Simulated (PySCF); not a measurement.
In(H2O)Me3, C₃H₁₁InO.
Structure used (PBE0-D3(BJ)/def2-SVP), in Å, numbered top down from 1:
```
atom  x, y, z in Å
In1   -0.0922    0.0707   -0.3376
O2     0.1891    0.1307    2.0982
H3     1.1369    0.1272    2.2814
H4    -0.1359   -0.7151    2.4317
C5     2.0703    0.1747   -0.6407
H6     2.3012    0.1719   -1.7181
H7     2.5906   -0.6880   -0.1948
H8     2.4942    1.1009   -0.2208
C9    -1.3243    1.8335   -0.6466
H10   -1.5368    1.9634   -1.7198
H11   -0.8120    2.7410   -0.2932
H12   -2.2863    1.7443   -0.1202
C13   -1.0239   -1.9046   -0.2197
H14   -1.8523   -1.9167    0.5075
H15   -0.2999   -2.6877    0.0552
H16   -1.4531   -2.1801   -1.1964
```

Computed, not measured: TDDFT PBE0/def2-SVPD, vertical, gas phase, core orbitals frozen in the response, def2 core potentials past Kr in PySCF. Spin–orbit coupling is left out.

Transition dipole moments from the ground state, in atomic units and in the frame of the coordinates above (overall signs are arbitrary), for the states with f of 0.002 or more among the lowest 7:

```
state  E (eV)      μx      μy      μz
   S1   5.097   0.277   0.224  -0.039
   S2   5.122  -0.211   0.254   0.033
   S3   5.717   0.351  -0.572   0.060
   S4   5.759  -0.600  -0.359   0.077
   S5   6.782  -0.151   0.306   0.050
   S6   6.814  -0.436   0.070  -0.032
   S7   6.815   0.085  -0.451   0.143
```

Problem. What oscillator strength does each state have?

Solution. f = (2/3) ΔE |μ|² with ΔE in hartree (27.2114 eV).

| state | \|μ\|² (au) | \|μ\| (D) | f |
| --- | --- | --- | --- |
| S1 | 0.128 | 0.91 | 0.016 |
| S2 | 0.110 | 0.84 | 0.014 |
| S3 | 0.455 | 1.71 | 0.064 |
| S4 | 0.495 | 1.79 | 0.070 |
| S5 | 0.119 | 0.88 | 0.020 |
| S6 | 0.197 | 1.13 | 0.033 |
| S7 | 0.231 | 1.22 | 0.039 |

Problem. Which bond between heavy atoms lies closest to the direction of the S4 transition dipole?

Solution. In1–C5, at 28° from it; next In1–C13 at 34°.

Problem. What angle do the transition dipoles of S4 and S5 make?

Solution. |cos θ| = |μa·μb| / (|μa| |μb|) = 0.06, so θ ≈ 86° (taken between 0 and 90°, since the signs are arbitrary).

Problem. What peak molar absorption coefficient would the strongest computed level give as a lone Gaussian band 0.3 eV wide at half height?

Solution. ε(max) = 2.175×10⁸ f / FWHM, with the width in cm⁻¹. S4: 2.175×10⁸ × 0.0698 / 2420 ≈ 6300 L mol⁻¹ cm⁻¹.

All these states lie below the vertical ionisation energy of 8.52 eV (ΔSCF).

Time: 89 s wall (with the writing of density and orbital grids); peak memory 0.99 GiB. Hardware: one thread, Arm Neoverse V2 (aarch64), no GPU, shared host with 192 logical CPUs at a one-minute load of 41.
